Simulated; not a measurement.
Values are calculated unless marked as measured or tabulated.
Problem. Coulomb parameter of the 6d shell of the dubnium ion Db+ in the model configuration [Rn] 5f14 6d3 7s1, as a second difference U = [E(n + 0.5) + E(n - 0.5) - 2 E(n)] / (0.5)^2 with all orbitals relaxed. "Bare": the charge of the atom changes with n. "Screened": the 7s shell takes up the change at fixed total charge, which measures U(6d,6d) + U(7s,7s) - 2 U(6d,7s). Level of theory: Dirac Kohn-Sham, PBE, spin-unpolarised, spherical densities, finite nucleus; open shells are shared between the two j in proportion to 2j + 1; Fermi nuclear charge, rms radius 5.96 fm (estimated from 0.836 A^(1/3) + 0.57 fm) (a radial shooting solver on a logarithmic mesh with Libxc functionals). Estimate both.

Solution. U(bare) = 8.126 eV, U(screened by 7s) = 0.255 eV.

Time and hardware: 5 timed runs behind this took 0.23 to 0.24 s of wall time each (median 0.23 s), on one thread (processor not recorded).
